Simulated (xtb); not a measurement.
xtb input (GFN-FF, started from the B3LYP-D3(BJ)/def2-TZVP geometry of triplet GeH2; the force field has no notion of spin, so `--uhf 2` does not enter its energy and the optimised structure should not be taken for the triplet's):

```bash
xtb mol.xyz --gfnff --opt tight --chrg 0 --uhf 2
```
mol.xyz:
```
3

Ge    -0.00117794    -0.00066181     0.04572453
H     -0.00593603    -1.32670919    -0.75158690
H      0.04363002     1.34788725    -0.71159804
```

Output:

```
-----------------------------------------------------------
     |                   =====================                   |
     |                           x T B                           |
     |                   =====================                   |
     |                         S. Grimme                         |
     |          Mulliken Center for Theoretical Chemistry        |
     |                    University of Bonn                     |
      -----------------------------------------------------------

   xtb is free software: you can redistribute it and/or modify it under
   the terms of the GNU Lesser General Public License as published by
   the Free Software Foundation, either version 3 of the License, or
   (at your option) any later version.

   xtb is distributed in the hope that it will be useful,
   but WITHOUT ANY WARRANTY; without even the implied warranty of
   MERCHANTABILITY or FITNESS FOR A PARTICULAR PURPOSE.  See the
   GNU Lesser General Public License for more details.

   Cite this work as:
   * C. Bannwarth, E. Caldeweyher, S. Ehlert, A. Hansen, P. Pracht,
     J. Seibert, S. Spicher, S. Grimme, WIREs Comput. Mol. Sci., 2020, 11,
     e01493. DOI: 10.1002/wcms.1493

   for GFN2-xTB:
   * C. Bannwarth, S. Ehlert and S. Grimme., J. Chem. Theory Comput., 2019,
     15, 1652-1671. DOI: 10.1021/acs.jctc.8b01176
   for GFN1-xTB:
   * S. Grimme, C. Bannwarth, P. Shushkov, J. Chem. Theory Comput., 2017,
     13, 1989-2009. DOI: 10.1021/acs.jctc.7b00118
   for GFN0-xTB:
   * P. Pracht, E. Caldeweyher, S. Ehlert, S. Grimme, ChemRxiv, 2019, preprint.
     DOI: 10.26434/chemrxiv.8326202.v1
   for GFN-FF:
   * S. Spicher and S. Grimme, Angew. Chem. Int. Ed., 2020, 59, 15665-15673.
     DOI: 10.1002/anie.202004239

   for ALPB and GBSA implicit solvation:
   * S. Ehlert, M. Stahn, S. Spicher, S. Grimme, J. Chem. Theory Comput.,
     2021, 17, 4250-4261. DOI: 10.1021/acs.jctc.1c00471

   for ddCOSMO and CPCM-X implicit solvation:
   * M. Stahn, S. Ehlert, S. Grimme, J. Phys. Chem. A,
     2023, XX, XXXX-XXXX. DOI: 10.1021/acs.jpca.3c04382

   for DFT-D4:
   * E. Caldeweyher, C. Bannwarth and S. Grimme, J. Chem. Phys., 2017,
     147, 034112. DOI: 10.1063/1.4993215
   * E. Caldeweyher, S. Ehlert, A. Hansen, H. Neugebauer, S. Spicher,
     C. Bannwarth and S. Grimme, J. Chem. Phys., 2019, 150, 154122.
     DOI: 10.1063/1.5090222
   * E. Caldeweyher, J.-M. Mewes, S. Ehlert and S. Grimme, Phys. Chem. Chem. Phys.
     2020, 22, 8499-8512. DOI: 10.1039/D0CP00502A

   for sTDA-xTB:
   * S. Grimme and C. Bannwarth, J. Chem. Phys., 2016, 145, 054103.
     DOI: 10.1063/1.4959605

   in the mass-spec context:
   * V. Asgeirsson, C. Bauer and S. Grimme, Chem. Sci., 2017, 8, 4879.
[...]
     iter. time                 ...        0 min,  0.000 sec
 * total energy  :    -0.1934366 Eh     change       -0.4503619E-08 Eh
   gradient norm :     0.0000195 Eh/α   predicted    -0.5394450E-08 (  19.78%)
   displ. norm   :     0.0002755 α      lambda       -0.3372006E-08
   maximum displ.:     0.0002456 α      in ANC's #1, #2, #3, ...

   *** GEOMETRY OPTIMIZATION CONVERGED AFTER 7 ITERATIONS ***

------------------------------------------------------------------------
 total energy gain   :        -0.0054681 Eh       -3.4313 kcal/mol
 total RMSD          :         0.4811412 a0        0.2546 Å
 total power (kW/mol):        -2.0509260 (step)-9670.0025 (real)
------------------------------------------------------------------------

 ANCopt (total)                0 d,  0 h,  0 min,  0.001 sec
 optimizer setup                ...        0 min,  0.000 sec (  9.583%)
 model hessian                  ...        0 min,  0.000 sec ( 15.700%)
 ANC generation                 ...        0 min,  0.000 sec ( 11.344%)
 coordinate transformation      ...        0 min,  0.000 sec (  2.434%)
 single point calculation       ...        0 min,  0.000 sec ( 12.545%)
 optimization log               ...        0 min,  0.000 sec ( 14.330%)
 hessian update                 ...        0 min,  0.000 sec (  1.050%)
 rational function              ...        0 min,  0.000 sec ( 15.076%)

================
 final structure:
================
3
 xtb: 6.7.1 (edcfbbe)
Ge          -0.00583301236026       -0.00327722500293        0.22642258726461
H            0.00138787908616       -1.05579595152439       -0.83790495809527
H            0.04096118327410        1.07958942652732       -0.80597803916933

 Bond Distances (Angstroems)
 ---------------------------
Ge1-H2=1.4969        Ge1-H3=1.4969        H2-Ge1=1.4969        H3-Ge1=1.4969
 Ge H  Rav=1.4969 sigma=0.0000  Rmin=1.4969  Rmax=1.4969     2

 selected bond angles (degree)
 --------------------
H3-Ge1-H2= 91.04

 selected dihedral angles (degree)
 ---------------------------------

           -------------------------------------------------
          |                Final Singlepoint                |
           -------------------------------------------------
         :::::::::::::::::::::::::::::::::::::::::::::::::::::
         ::                     SUMMARY                     ::
         :::::::::::::::::::::::::::::::::::::::::::::::::::::
         :: total energy              -0.193436574529 Eh    ::
         :: gradient norm              0.000019492317 Eh/a0 ::
         ::.................................................::
         :: bond energy               -0.196967969151 Eh    ::
         :: angle energy               0.000006710503 Eh    ::
         :: torsion energy             0.000000000000 Eh    ::
         :: repulsion energy           0.007077189556 Eh    ::
         :: electrostat energy        -0.003072766204 Eh    ::
         :: dispersion energy         -0.000479739233 Eh    ::
         :: HB energy                  0.000000000000 Eh    ::
         :: XB energy                  0.000000000000 Eh    ::
         :: bonded atm energy          0.000000000000 Eh    ::
         :: external energy            0.000000000000 Eh    ::
         :: add. restraining           0.000000000000 Eh    ::
         :: total charge              -0.000000000000 e     ::
         :::::::::::::::::::::::::::::::::::::::::::::::::::::

           -------------------------------------------------
          |                Property Printout                |
           -------------------------------------------------

molecular dipole:
                 x           y           z       tot (Debye)
 q only:       -0.005      -0.003       0.212       0.538
           -------------------------------------------------
          |                Geometry Summary                 |
           -------------------------------------------------

      molecular mass/u    :       74.6434317
   center of mass at/Å    :       -0.0051036      -0.0028674       0.1981096
  moments of inertia/u·Å² :        0.2157636E+01   0.2299343E+01   0.4456979E+01
rotational constants/cm⁻¹ :        0.7813010E+01   0.7331499E+01   0.3782300E+01

 * 2 selected distances

     #   Z          #   Z                                           value/Å
     1  32 Ge       2   1 H                                       1.4968772 (min)
     1  32 Ge       3   1 H                                       1.4968772 (max)

 * 1 distinct bonds (by element types)

   Z      Z             #   av. dist./Å        max./Å        min./Å
   1 H   32 Ge          2     1.4968772     1.4968772     1.4968772

optimized geometry written to: xtbopt.xyz

           -------------------------------------------------
          | TOTAL ENERGY               -0.193436574529 Eh   |
          | GRADIENT NORM               0.000019492317 Eh/α |
           -------------------------------------------------
########################################################################
[WARNING] Runtime exception occurred
-1- gfnff_setup: Could not read topology file.
########################################################################

------------------------------------------------------------------------
------------------------------------------------------------------------
 total:
 SCF:
 ANC optimizer:
Note: The following floating-point exceptions are signalling: IEEE_UNDERFLOW_FLAG IEEE_DENORMAL
normal termination of xtb
```
